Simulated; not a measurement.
Reactions of FGaH₄Si, SMILES `[F][GaH][SiH3]`.

Program: an electronic-structure code. Geometries: PBE0-D4/def2-TZVP. ΔE: electronic, gas phase. CCSD(T)/CBS adds triple-zeta CCSD(T) − MP2 to the extrapolated MP2 energy (def2 sets, frozen cores). This one scheme is used for every species. DFT in def2-TZVPP. def2 core potentials past Kr. For Br, Ga, Ge, Se, Te outer-core shells are correlated without core-valence functions, which leaves a few kJ/mol of doubt a bond. Scalar relativity is left out up to krypton. One conformer a species, not always the lowest. Close contacts that the SMILES don't draw, and that count in the energies: H···Al 1.98 Å in `[CH3][AlH][SiH2]S[SiH3]`.

| reaction | PBE0-D4 (kJ/mol) |
| --- | --- |
| `[F][GaH][SiH3]` + `[F][GeH2][AlH2]` → `[F][GeH]([AlH2])[SiH3]` + `[F][GaH2]` | 1 |
| `[F][GaH][SiH3]` + `C[SeH]` → `C[Se][GaH][F]` + SiH₄ | -86 |
| `[F][GaH][SiH3]` + `O[CH2][ZnH]` → `[SiH3]O[CH2][ZnH]` + `[F][GaH2]` | -60 |
| `[F][GaH][SiH3]` + HBr → `[F][GaH][Br]` + SiH₄ | -105 |
| `[F][GaH][SiH3]` + `[CH3][AlH][SiH2]S` → `[CH3][AlH][SiH2]S[SiH3]` + `[F][GaH2]` | -61 |
| `[F][GaH][SiH3]` + `[F][AlH][SH]` → `[F][Al]([SiH3])[SH]` + `[F][GaH2]` | 7 |
| `[F][GaH][SiH3]` + `C[SiH2][TeH]` → `C[SiH2][Te][SiH3]` + `[F][GaH2]` | -42 |

Task: Give the CCSD(T)/CBS values in the same order. (Best estimate.)

Result: The calculation gave: 1, -93, -75, -112, -60, 12, -45 kJ/mol.

Largest T1 diagnostic: 0.014, for `O[CH2][ZnH]`.

Wall times of runs on species here (2 to 14 atoms): PBE0-D4/def2-TZVPP single point (17 runs), 0.45 to 5 s each; PBE0-D4/def2-TZVP relaxation (17 runs), 2 s to 2 min each; CCSD(T)/def2-TZVPP single point (15 runs), 0.89 s to 14 min each; PBE0-D4/def2-TZVP vibrational analysis (15 runs), 3.5 s to 3.8 min each. They ran on 2 to 4 threads of various AMD EPYC and Arm Neoverse processors (where recorded). Some hosts were shared, and the program was a development build.
